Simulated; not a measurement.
Results at the PBE0-D4/def2-TZVP geometry: size of the dipole moment (B3LYP/def2-TZVPP) 2.38 D; size of the dipole moment (PBE/def2-TZVPP) 2.34 D; size of the dipole moment (ωB97M-V/def2-TZVPP) 2.37 D.

Each molecule was computed in one conformer, which needn't be the lowest.

(1) Which molecule gave them?
A. `C[N][SiH2]F`•
B. `[NH][Si](F)(Cl)Cl`•
C. `F[Si](F)F`•
D. `CO[Si](O)Cl`•

Answers

(1) D. The others give `F[Si](F)F`•: 1.19, 1.00, 1.20; `C[N][SiH2]F`•: 2.75, 2.69, 2.73; `[NH][Si](F)(Cl)Cl`•: 1.15, 0.99, 1.26.

B3LYP here is the variant with VWN-RPA as its local correlation; programs differ in this.

Wall-clock times of runs on species here: PBE0-D4/def2-TZVP vibrational analysis (3 runs), 21 to 72 s each. They ran on 4 threads of Arm Neoverse V1 or Arm Neoverse V2 (where recorded). Some shared hosts; development build.
